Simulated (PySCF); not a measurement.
C3H7Cl3Ge, SMILES [Cl][Ge]([CH2]CC)([Cl])[Cl] (B3LYP/def2-SVP optimised geometry):

```
14

C     -1.583    -2.194     4.087
C     -1.017    -1.416     2.896
C     -1.466    -1.996     1.549
Ge    -0.759    -1.035     0.000
Cl    -1.424    -1.942    -1.852
Cl    -1.410     1.035     0.000
Cl     1.410    -1.035     0.000
H     -1.259    -3.248     4.069
H     -1.244    -1.757     5.040
H     -2.685    -2.183     4.087
H      0.085    -1.414     2.943
H     -1.329    -0.360     2.960
H     -1.144    -3.044     1.426
H     -2.564    -1.977     1.439
```

Calculation: B3LYP/def2-TZVP (PySCF).

What are the frontier orbital energies and the dipole moment?

HOMO-2 -9.00 eV, HOMO-1 -8.80 eV, HOMO -8.63 eV, LUMO -1.70 eV, LUMO+1 0.16 eV; dipole moment 3.18 D.

On the same geometry PBE/def2-TZVP (PySCF) gives HOMO-2 -7.86 eV, HOMO-1 -7.65 eV, HOMO -7.59 eV, LUMO -2.37 eV, LUMO+1 -0.54 eV; dipole moment 3.14 D.

Meta-Löwdin charges at B3LYP/def2-TZVP: C1 -0.32, C2 -0.17, C3 -0.38, Ge4 0.93, Cl5 -0.28, Cl6 -0.29, Cl7 -0.29, H8 0.11, H9 0.11, H10 0.11, H11 0.11, H12 0.11, H13 0.13, H14 0.13.
